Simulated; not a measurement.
Xe3+, 51 electrons, occupied as [Kr] 4d10 5s2 5p3 (the NIST ground configuration).

Calculated with a radial shooting solver on a logarithmic mesh with Libxc functionals: Dirac Kohn-Sham, SOGGA, spin-unpolarised, spherical densities, point nucleus; open shells fill j = l - 1/2 first.

Energy parts (eV):
part                       energy
total                 -202573.995
kinetic                215225.643
electron-nucleus      -491018.890
Hartree                 78189.761
exchange-correlation    -4970.509

Orbitals (lengths in bohr, moments of r in powers of bohr; r(max) is where P^2 peaks):
\begin{tabular}{lrrrr}
orbital & occ. & eigenvalue (eV) & r(max) & small-component weight \\ \hline
1s1/2 & 2 & -34364.21 & 0.01716 & 3.96e-02 \\
2s1/2 & 2 & -5374.811 & 0.09713 & 8.50e-03 \\
2p1/2 & 2 & -5052.309 & 0.07439 & 8.53e-03 \\
2p3/2 & 4 & -4727.899 & 0.07928 & 8.08e-03 \\
3s1/2 & 2 & -1125.829 & 0.2793 & 2.53e-03 \\
3p1/2 & 2 & -991.7538 & 0.2657 & 2.48e-03 \\
3p3/2 & 4 & -930.1384 & 0.2765 & 2.35e-03 \\
3d3/2 & 4 & -694.0284 & 0.2241 & 2.24e-03 \\
3d5/2 & 6 & -681.0018 & 0.2272 & 2.20e-03 \\
4s1/2 & 2 & -230.2526 & 0.6613 & 7.40e-04 \\
4p1/2 & 2 & -182.7618 & 0.6770 & 6.77e-04 \\
4p3/2 & 4 & -170.4217 & 0.7013 & 6.38e-04 \\
4d3/2 & 4 & -93.5252 & 0.7432 & 4.97e-04 \\
4d5/2 & 6 & -91.5238 & 0.7516 & 4.87e-04 \\
5s1/2 & 2 & -49.9718 & 1.584 & 1.53e-04 \\
5p1/2 & 2 & -37.8891 & 1.754 & 1.22e-04 \\
5p3/2 & 1 & -36.1788 & 1.818 & 1.14e-04 \\
\end{tabular}

The highest occupied level is 5p3/2 at -36.179 eV. The density falls to 0.001 e/bohr^3 at r = 3.62 bohr.

Time and hardware: the calculation behind this needed 0.19 s (wall time) on one thread (processor not recorded).
